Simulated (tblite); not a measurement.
Computed with GFN2-xTB (tblite): harmonic, unscaled wavenumbers at the GFN2-xTB geometry, gas phase. Against measured fundamentals such values can be off by several per cent, at times by over 20. Modes of hydrogen on silicon can be 10 to 20 % off. One conformer each. Open shells enter through the occupations alone, without spin polarisation, and single modes of such species can be off by tens of per cent. Thermal functions are those of the rigid rotor and harmonic oscillator, without mixing of conformers.

Question: Order these by their zero-point energy, highest first (kcal/mol).
A. `C#CC#CC(F)(F)F`
B. `[CH2-][C]([SiH2][SiH3])C(F)F` [radical]
C. `C[Si](N)C(F)(F)F` [radical]
D. `[CH2+][C]([SiH2][SiH3])C(F)F` [radical]
E. `Clc1cpco1`

Answer: D (57.6), B (54.7), C (46.8), E (27.2), A (25.5).

```json
{"SMILES": "[CH2+][C]([SiH2][SiH3])C(F)F", "atoms": "15", "mass (u)": "138.01", "symmetry number": "1", "modes under 300 cm⁻¹": "8", "ZPE (kcal/mol)": "57.6", "S translation (cal/(mol K))": "40.7", "S rotation": "29.0", "S vibration": "33.2", "S spin": "1.4", "S": "104.4", "Cp": "41.5"}
{"SMILES": "[CH2-][C]([SiH2][SiH3])C(F)F", "atoms": "15", "mass (u)": "138.01", "symmetry number": "1", "modes under 300 cm⁻¹": "6", "ZPE (kcal/mol)": "54.7", "S translation (cal/(mol K))": "40.7", "S rotation": "29.3", "S vibration": "34.5", "S spin": "1.4", "S": "106.0", "Cp": "41.2"}
{"SMILES": "C[Si](N)C(F)(F)F", "atoms": "12", "mass (u)": "128.01", "symmetry number": "1", "modes under 300 cm⁻¹": "8", "ZPE (kcal/mol)": "46.8", "S translation (cal/(mol K))": "40.5", "S rotation": "28.2", "S vibration": "28.3", "S spin": "1.4", "S": "98.4", "Cp": "34.0"}
{"SMILES": "Clc1cpco1", "atoms": "8", "mass (u)": "119.95", "symmetry number": "1", "modes under 300 cm⁻¹": "2", "ZPE (kcal/mol)": "27.2", "S translation (cal/(mol K))": "40.3", "S rotation": "27.5", "S vibration": "7.8", "S spin": "0.0", "S": "75.5", "Cp": "20.6"}
{"SMILES": "C#CC#CC(F)(F)F", "atoms": "9", "mass (u)": "118.00", "symmetry number": "3", "modes under 300 cm⁻¹": "4", "ZPE (kcal/mol)": "25.5", "S translation (cal/(mol K))": "40.2", "S rotation": "26.5", "S vibration": "19.6", "S spin": "0.0", "S": "86.3", "Cp": "29.3"}
```

Entropies and Cp are for 298.15 K and 1 bar.

Run times: 5 timed runs behind this (GFN2-xTB harmonic vibrations; inputs of 8 to 15 atoms) took 0.18 to 0.45 s of wall time each (median 0.28 s), on one thread of Arm Neoverse V1 or Arm Neoverse V2. The hosts were shared with other jobs.
